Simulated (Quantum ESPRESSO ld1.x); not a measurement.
Values are calculated unless marked as measured or tabulated.
Lr24+, configuration [Xe] 4f14 5d10 5f1.

Level of theory: Dirac Kohn-Sham, PW91, spin-unpolarised, spherical densities, point nucleus; open shells fill j = l - 1/2 first (ld1.x of Quantum ESPRESSO 7.5).

Energy parts (Ry):
total: -75165.39
kinetic: 100093.54
electron-nucleus: -197990.08
Hartree: 23877.64
exchange-correlation: -1146.49

Orbitals (lengths in bohr, moments of r in powers of bohr; r(max) is where P^2 peaks):
| orbital | occ. | eigenvalue (Ry) | <r^2> | <r> | r(max) |
|---|---|---|---|---|---|
| 1s1/2 | 2 | -11352.6367 | 0.0001856 | 0.01138 | 0.0065 |
| 2s1/2 | 2 | -2253.3035 | 0.002683 | 0.04689 | 0.040 |
| 2p1/2 | 2 | -2179.9198 | 0.001798 | 0.03730 | 0.028 |
| 2p3/2 | 4 | -1676.6497 | 0.002953 | 0.04918 | 0.038 |
| 3s1/2 | 2 | -621.0923 | 0.01751 | 0.1230 | 0.115 |
| 3p1/2 | 2 | -588.1497 | 0.01555 | 0.1148 | 0.105 |
| 3p3/2 | 4 | -468.7019 | 0.02155 | 0.1360 | 0.126 |
| 3d3/2 | 4 | -419.7678 | 0.01593 | 0.1165 | 0.097 |
| 3d5/2 | 6 | -397.4546 | 0.01749 | 0.1225 | 0.101 |
| 4s1/2 | 2 | -199.7066 | 0.07916 | 0.2645 | 0.254 |
| 4p1/2 | 2 | -184.4773 | 0.07788 | 0.2612 | 0.250 |
| 4p3/2 | 4 | -151.3961 | 0.1027 | 0.3007 | 0.289 |
| 4d3/2 | 4 | -128.2495 | 0.09901 | 0.2932 | 0.273 |
| 4d5/2 | 6 | -122.4808 | 0.1063 | 0.3042 | 0.284 |
| 4f5/2 | 6 | -92.0953 | 0.09374 | 0.2846 | 0.236 |
| 4f7/2 | 8 | -90.4500 | 0.09700 | 0.2898 | 0.240 |
| 5s1/2 | 2 | -78.3097 | 0.3057 | 0.5232 | 0.509 |
| 5p1/2 | 2 | -71.8044 | 0.3203 | 0.5346 | 0.517 |
| 5p3/2 | 4 | -62.2952 | 0.4076 | 0.6038 | 0.588 |
| 5d3/2 | 4 | -52.6912 | 0.4521 | 0.6337 | 0.607 |
| 5d5/2 | 6 | -51.1409 | 0.4790 | 0.6526 | 0.627 |
| 6s1/2 | 0 | -40.2179 | 0.9780 | 0.9392 | 0.943 |
| 5f5/2 | 1 | -39.5382 | 0.5745 | 0.7113 | 0.668 |
| 5f7/2 | 0 | -39.1627 | 0.5878 | 0.7196 | 0.674 |
| 6p1/2 | 0 | -37.4063 | 1.051 | 0.9728 | 0.974 |
| 6p3/2 | 0 | -33.9674 | 1.269 | 1.069 | 1.08 |

The highest occupied level is 5f5/2 at -537.95 eV. The configuration is held as typed, so some empty levels lie below it. The density falls to 0.001 e/bohr^3 at r = 1.62 bohr.

Cost: the run behind this took 1.7 s of wall time on one thread (processor not recorded).
